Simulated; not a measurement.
Computed with an electronic-structure code on PBE0-D4/def2-TZVP structures; ΔE is electronic, products minus reactants. CCSD(T)/CBS is the MP2 limit (def2-TZVPP, def2-QZVPP) plus CCSD(T) − MP2 in def2-TZVPP, frozen cores. Functionals use def2-TZVPP. For Ge, Se outer-core shells are correlated without core-valence functions, which leaves a few kJ/mol of doubt a bond. Scalar relativity is left out up to krypton. Each species was taken in one conformer, which may not be the lowest.

`[CH3][GeH]([F])[GeH3]` + `OC=[Se]` → `[GeH3][CH]=[Se]` + `[CH3][GeH]([OH])[F]`  (redistribution)

| level | ΔE (eV) |
| --- | --- |
| r2SCAN | -0.18 |
| PBE0 | -0.15 |

**Question.** What does CCSD(T)/CBS give? (Best estimate.)

**Answer.** Computed: -0.46 eV. The listed levels differ from it by 0.28, 0.31 eV.

Largest T1 diagnostic among the species: 0.017.

From PBE to PBE0 (25 % exact exchange), in def2-TZVPP and without D4, ΔE moves by −0.09 eV.

CCSD(T)/CBS has its own doubt, a few kJ/mol and more with outer-core shells, so smaller differences from it don't rank the levels.

Wall-clock times of runs on species here (5 to 11 atoms): PBE0-D4/def2-TZVPP single point (4 runs), 1.6 to 6 s each; PBE0-D4/def2-TZVP vibrational analysis (3 runs), 39 s to 2.3 min each. They ran on 2 to 4 threads of various AMD EPYC and Arm Neoverse processors. The hosts were shared, so the times are rough. The program was a development build.
